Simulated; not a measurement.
## Match the barriers

Saddle point of C$_{2}$H$_{8}$BN, closed shell (C₂H₈BN ([CH3][CH2][BH][NH2]) → BNH₂ ([BH][NH]) + C₂H₆ (CC); bonds formed: C2–H5; bonds broken: B1–C2, N4–H5), PBE0-D4/def2-TZVP structure:

B1  (-0.587, 0.699, 0.877)
C2  (0.737, -0.082, -0.062)
C3  (0.159, -1.328, -0.712)
N4  (-0.786, 1.926, 0.378)
H5  (0.150, 1.076, -0.233)
H6  (-0.989, -0.082, 1.691)
H7  (1.370, -0.284, 0.805)
H8  (1.417, 0.430, -0.766)
H9  (0.947, -2.008, -1.042)
H10  (-0.482, -1.872, -0.017)
H11  (-0.446, -1.065, -1.582)
H12  (-1.491, 2.589, 0.662)
(Å)

Program: an electronic-structure code. Basis: def2-TZVPP, with def2-QZVPP for the basis limit. Cores are frozen in the correlated methods. Extrapolation: Hartree–Fock as exp(−7.88 √X), correlation as X^−2.97. Four methods, as single points on the PBE0-D4 structures, gave these electronic barriers from the start structure: 2.979, 3.367, 3.493, 4.198 eV.

(1) The methods were, in alphabetical order, CCSD(T), HF, PBE0-D4, SPW92. Which gave which? (A judgement: the text doesn't fix the answer.)

The T1 diagnostic stays at or below 0.013.

Results:

(1) The calculation gives: SPW92 2.979; PBE0-D4 3.367; CCSD(T) 3.493; HF 4.198 eV. For comparison, CCSD(T) at an estimated basis limit (MP2 extrapolated from triple and quadruple zeta, plus CCSD(T) − MP2 in triple zeta) gives 3.472 eV.

Labels in which every atom is bracketed show which atoms are joined, not bond orders.

For scale, one of the runs: CCSD(T)/def2-TZVPP, 236 basis functions, launched by `dft run in.yaml --threads 4 --pin off --events-out ev --progress --plain --max-ram 9574MiB`. The run took 110 s on 4 CPU threads of an Intel Xeon (shared host), with 4.5 GiB of host memory at its peak.
